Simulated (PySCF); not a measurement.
C2H5Se, charge -1, singlet, at a GFN2-xTB geometry (a state made from the parent by changing its charge) (in this run its highest filled SCF level lies above zero, so its values depend strongly on the basis, on diffuse functions most of all); DF-R2SCAN/pcseg-2 (PySCF).

Here is a job for PySCF.
```python
from pyscf import gto, scf, dft

mol = gto.Mole()
mol.atom = '''
    C    -2.049144   -0.454453    0.148069
    C    -0.641246   -1.002202    0.219135
    Se    0.713378    0.378874   -0.095886
    H    -2.232187   -0.020193   -0.833114
    H    -2.779203   -1.249143    0.327968
    H    -2.184356    0.326805    0.893830
    H    -0.482500   -1.774572   -0.536546
    H    -0.434271   -1.424686    1.204770
'''
mol.basis = 'pcseg-2'
mol.charge = -1
mol.spin = 0
mol.verbose = 5
mol.build()

mf = dft.RKS(mol)
mf.xc = 'r2scan'
mf = mf.density_fit(auxbasis='def2-universal-jkfit')
mf.kernel()
mf.analyze()
```

**Question.** Predict the main parts of the log of this PySCF run.

**Answer.** 
```
PySCF version 2.14.0

[INPUT] verbose = 5
[INPUT] max_memory = 4000
[INPUT] num. atoms = 8
[INPUT] num. electrons = 52
[INPUT] charge = -1
[INPUT] spin (= nelec alpha-beta = 2S) = 0
[INPUT] symmetry False subgroup None
[INPUT] Mole.unit = angstrom
[INPUT] Symbol           X                Y                Z      unit          X                Y                Z       unit  Magmom
[...]
[INPUT] ---------------- BASIS SET ----------------
[INPUT] l, kappa, [nprim/nctr], expnt,             c_1 c_2 ...
[INPUT] C
[...]
                                1098.18           0.00537138    0    0    0
                                250.014           0.0274734    0    0    0
                                70.7586           0.105078    0    0    0
                                22.8595           0.291262    0    0    0
                                8.03936            0.5    0    0    0
                                2.89309           0.362224    0    0    0
                                5.2164               0 -0.0957844    0    0
                                0.556124             0  0.5    0    0
                                0.228813             0    0    1    0
                                0.0936338            0    0    0    1
[...]
                                7.72957           0.0586921    0    0
                                2.24954           0.222514    0    0
                                0.767681           0.5    0    0
                                0.263283             0    1    0
                                0.0848744            0    0    1
[...]
                                0.45                 0    1
[...]
[INPUT] Se
[...]
                                327767            0.000418068    0    0    0    0    0
                                74609.3           0.0021934    0    0    0    0    0
                                21133.7           0.00919068    0    0    0    0    0
                                6894.01           0.0326703    0    0    0    0    0
                                2488.52           0.099605    0    0    0    0    0
                                971.57            0.249373    0    0    0    0    0
                                396.576           0.475616    0    0    0    0    0
                                169.096            0.5    0    0    0    0    0
                                74.4719           0.186553    0    0    0    0    0
[...]
converged SCF energy = -2480.81217386714
Total Energy =                       -2480.812173867140700
[...]
4 H 3dx2-y2      0.04657   0.04190  -0.00072
5 H 1s           0.00196   0.00888  -0.00060
5 H 2s           0.05251   0.04187  -0.00885
5 H 3s           0.07035   0.08596  -0.02010
5 H 2px          0.03018   0.03803  -0.02155
5 H 2py          0.02026  -0.03357   0.00038
5 H 2pz         -0.06423   0.04205   0.02412
5 H 3px          0.05817   0.00295   0.01763
5 H 3py          0.15160   0.17541  -0.02525
5 H 3pz          0.08710   0.22360  -0.00716
5 H 3dxy         0.10868   0.05085  -0.01497
5 H 3dyz        -0.11075   0.03481   0.01763
5 H 3dz^2       -0.15540   0.14555   0.03135
5 H 3dxz         0.11268   0.07214  -0.02685
5 H 3dx2-y2     -0.02778   0.05212   0.01052
6 H 1s          -0.00078  -0.00431   0.00045
6 H 2s          -0.06935  -0.02620   0.00772
6 H 3s          -0.08178  -0.05303   0.00079
6 H 2px          0.01660   0.06697   0.00246
6 H 2py         -0.00912  -0.05064   0.00169
6 H 2pz         -0.06662   0.03197   0.00859
6 H 3px          0.02717   0.01984  -0.02353
6 H 3py          0.14293   0.06295  -0.00610
6 H 3pz          0.11087   0.15303   0.02161
6 H 3dxy        -0.07687  -0.15153  -0.01738
6 H 3dyz         0.15491  -0.00432  -0.01679
6 H 3dz^2        0.11455  -0.12840  -0.00950
6 H 3dxz        -0.08200  -0.08305   0.02567
6 H 3dx2-y2     -0.02909  -0.05949  -0.00244
7 H 1s          -0.00078   0.00431   0.00045
7 H 2s          -0.06935   0.02618   0.00772
7 H 3s          -0.08178   0.05301   0.00079
7 H 2px          0.02023  -0.06572   0.00199
7 H 2py          0.01712   0.05979  -0.00178
7 H 2pz          0.06397   0.01348  -0.00870
7 H 3px          0.01971  -0.01099  -0.02458
7 H 3py          0.08875   0.00124  -0.01372
7 H 3pz         -0.15876   0.16625  -0.01629
7 H 3dxy        -0.04214   0.11196  -0.02548
7 H 3dyz        -0.04740   0.09297   0.00661
7 H 3dz^2        0.17776   0.10680  -0.01580
7 H 3dxz         0.12088  -0.12682  -0.01801
7 H 3dx2-y2      0.01862   0.03538  -0.00850
 ** Mulliken pop on meta-lowdin orthogonal AOs  **
 ** Mulliken pop  **
 ** Mulliken atomic charges  **
charge of    0C =     -0.34136
charge of    1C =     -0.26275
charge of    2Se =     -0.83362
charge of    3H =      0.10079
charge of    4H =      0.06446
charge of    5H =      0.10079
charge of    6H =      0.08585
charge of    7H =      0.08585

WARN: System has nonzero charge -1; the dipole moment is origin-dependent.
Location of origin: [0. 0. 0.]

Dipole moment(X, Y, Z, Debye): -2.43551, -1.69108,  0.40727
```
